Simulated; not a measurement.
Reactions of `CC(I)CF`.

Calculated with an electronic-structure code (gas phase, PBE0-D4/def2-TZVP geometries, no zero-point term in ΔE). CCSD(T)/CBS adds triple-zeta CCSD(T) − MP2 to the extrapolated MP2 energy (def2 sets, frozen cores). This one scheme is used for every species. def2 core potentials past Kr. For Br, I outer-core shells are correlated without core-valence functions, which leaves a few kJ/mol of doubt a bond. Scalar relativity is left out up to krypton. One conformer a species, not always the lowest.

Order these by ΔE at CCSD(T)/CBS, lowest first. (An estimate is asked.)
A. `CC(I)CF` + H–F → `FCC(F)I` + CH₄
B. `CC(I)CF` + HCl → `CC(Cl)I` + `CF`
C. `CC(I)CF` + H₂ → `CC(C)I` + H–F
D. `CC(I)CF` + HCl → `CC(Cl)CF` + HI
E. `CC(I)CF` + H–F → `CC(F)I` + `CF`
F. `CC(I)CF` + HBr → `FCC(Br)I` + CH₄
G. `CC(I)CF` + H₂O → `CC(O)CF` + HI

C (-1.16 eV), D (+0.15 eV), F (+0.25 eV), G (+0.36 eV), B (+0.45 eV), A (+0.54 eV), E (+0.63 eV).

Largest T1 diagnostic: 0.010, for `FCC(F)I`.

Wall-clock times of runs on species here: PBE0-D4/def2-TZVP vibrational analysis (15 runs), 0.15 s to 3.9 min each. They ran on 2 to 4 threads of various AMD EPYC and Arm Neoverse processors (where recorded), plus one NVIDIA H100 GPU for one of the runs. Some shared hosts and GPUs; development build.
